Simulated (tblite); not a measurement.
Compound: C4H8O3Si.
SMILES with atom numbers: `[CH3:1][C:2](=[O:3])[C:4](=[O:5])[CH2:6][O:7][SiH3:8]` (hydrogens: H9, H10, H11 on C1; H12, H13 on C6; H14, H15, H16 on Si8)

Computed with GFN2-xTB (tblite), gas phase: L-BFGS steps from a force-field or distance-geometry start until the largest atomic force falls under 0.01 eV/Å.

Geometry at step 3:
```
atom  x, y, z in Å
C1      3.1260    0.5977    0.2724
C2      1.8591    0.1369   -0.3831
O3      1.8028   -0.3386   -1.4916
C4      0.5775    0.2905    0.4666
O5      0.6432    0.7477    1.5778
C6     -0.6881   -0.1921   -0.2133
O7     -1.8313   -0.0434    0.5733
Si8    -3.3062   -0.5018    0.0186
H9      3.3090    0.0315    1.1869
H10     3.0502    1.6560    0.5225
H11     3.9569    0.4464   -0.4111
H12    -0.8018    0.3727   -1.1550
H13    -0.5479   -1.2566   -0.4727
H14    -3.5826    0.2480   -1.2199
H15    -3.2486   -1.9360   -0.3139
H16    -4.3258   -0.2499    1.0312
```

Q: What forces act on the atoms?

A: 
```csv
atom,Fx (eV/Å),Fy (eV/Å),Fz (eV/Å)
C1,-0.017,-0.043,-0.103
C2,-0.100,-0.163,-0.219
O3,0.030,0.054,0.068
C4,0.014,0.065,0.288
O5,-0.140,-0.004,-0.020
C6,-0.024,0.010,0.023
O7,-0.159,-0.064,-0.107
Si8,-0.043,-0.073,-0.147
H9,-0.153,0.132,-0.031
H10,-0.068,-0.115,0.097
H11,0.030,0.004,-0.032
H12,0.136,-0.155,0.090
H13,0.095,0.220,-0.057
H14,0.009,-0.061,0.087
H15,-0.003,0.090,0.004
H16,0.394,0.103,0.060
```

The largest, 0.41 eV/Å, acts on H16; the rms over all components is 0.117 eV/Å. The forces sum to zero within rounding, as they must for an isolated molecule in no field.

Q: Give the force on H16 in Eh/bohr and in nN.

A: 0.412 eV/Å ÷ 51.422 = 0.00801 Eh/bohr, and 0.412 eV/Å × 1.602 = 0.66 nN.

Q: How far is this geometry from the end of the optimisation?

A: 0.107 eV above it, and 0.172 Å rms away after alignment. The bonds farthest from their final lengths, with half the difference of the two atoms' forces along the bond (positive lengthens):

```
   bond  now (Å)  final (Å)  force along bond (eV/Å)
 O7–Si8    1.641      1.623                    -0.04
  C6–O7    1.396      1.381                    +0.01
Si8–H16    1.459      1.451                    -0.07
Si8–H14    1.474      1.467                    -0.10
Si8–H15    1.473      1.466                    -0.10
  C1–C2    1.499      1.493                    +0.08
```

The angle farthest from its final value is O7–Si8–H16, 110.2° against 99.1°.

Of the 2 listed bonds off by 0.010 Å or more, this force points towards the final length in 1.

What follows is the cost of the whole relaxation. The run took 0.55 s of wall time on an Arm Neoverse N1 with one thread, no GPU, shared host with 64 logical CPUs at a one-minute load of 60.
